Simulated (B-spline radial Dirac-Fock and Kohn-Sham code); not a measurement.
## The N5-O23O23 Auger spectrum of Np⁺

System: the Np⁺ ion, 1s2 2s2 2p6 3s2 3p6 3d10 4s2 4p6 4d10 4f14 5s2 5p6 5d10 5f4 6s2 6p6 6d2 (an excited configuration).

Model: multi-electron Dirac-Fock with separately optimised hole states, Breit and Lamb-shift corrections added in first order. Program: a radial finite-basis atomic code. The two-hole levels come from diagonalising the Coulomb interaction among the jj configurations; intensities are independent-particle Coulomb rates. Kinetic energies are from the vacuum level. Electron correlation is not included. Open outer shells are spectators and are not coupled to the holes.

```
kinetic energy (eV)  J  leading jj holes (weight)  leading LS term (weight)  intensity (%)
              193.2  0                O2O2 (1.00)                ³P0 (0.63)            5.4
              253.2  2                O2O3 (1.00)                ¹D2 (0.70)           71.4
              256.0  1                O2O3 (1.00)                ³P1 (1.00)            2.1
              308.2  0                O3O3 (1.00)                ¹S0 (0.63)            1.1
              313.7  2                O3O3 (1.00)                ³P2 (0.70)           20.1
```

The strongest line, by its leading LS label ¹D2, lies at 253.2 eV. The mean weight of the leading component is 1.00 in jj and 0.73 in LS coupling, so jj labels describe these levels better.

Values without a named source are computed, but for edge energies of neutral atoms, which are taken from tables.
